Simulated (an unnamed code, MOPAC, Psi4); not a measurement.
Species: pyrazole, C3H4N2, net charge 0, singlet state. SMILES: c1cn[nH]c1
Coordinates optimised at B3LYP-D3(BJ)/def2-TZVP (unnamed code):
```xyz
9

C     -0.7384     0.9406    -0.0018
C     -1.0775    -0.4274     0.0514
N      0.0004    -1.2019     0.0361
N      1.0299    -0.3398    -0.0267
C      0.6375     0.9556    -0.0515
H     -1.3984     1.7901    -0.0037
H     -2.0566    -0.8757     0.0999
H      1.9675    -0.7000    -0.0494
H      1.3452     1.7654    -0.1011
```

Quantity: vertical ionisation energy to the doublet, in eV. Terms: open shells spin-unrestricted; no dispersion term unless named; each state is the SCF solution reached for its charge and spin; 6-31G* and kin with 6d, 5d where marked; non-relativistic; 6-311+G** with 5d; no spin-orbit coupling; valence correlation only. First-principles rows: single points at B3LYP-D3(BJ) geometries (unnamed code). Semi-empirical rows: differences of heats of formation at the shared geometry for vertical values. A UHF reference is markedly spin-contaminated in at least one set, which strains HF and MP2.

```tsv
level	program	vertical ionisation energy to the doublet (eV)
AM1	MOPAC	9.35
PM6	MOPAC	9.54
PBE/6-311+G**	unnamed code	9.53
B3LYP/STO-3G	unnamed code	8.12
B3LYP/3-21G	unnamed code	9.39
B3LYP/6-31G*	unnamed code	9.23
B3LYP/6-311+G**	unnamed code	9.51
wB97X-D/6-31G*	Psi4	9.62
MP2/6-31G*	unnamed code	9.61
PBE/def2-TZVPD	unnamed code	9.49
wB97M-V/def2-TZVPD	unnamed code	9.46
wB97X-V/def2-TZVPD	unnamed code	9.45
```

No value to compare with is used here. The 9 habitual levels span 8.12 (B3LYP/STO-3G) to 9.62 eV (wB97X-D/6-31G*); wB97X-V/def2-TZVPD gives 9.45.

The levels are drawn from those run, B3LYP/6-31G* more often than the rest, none by its result; left out are runs that failed, that the program found above a lower state of the same kind, or whose <S^2> lies over 0.5 above the pure value.
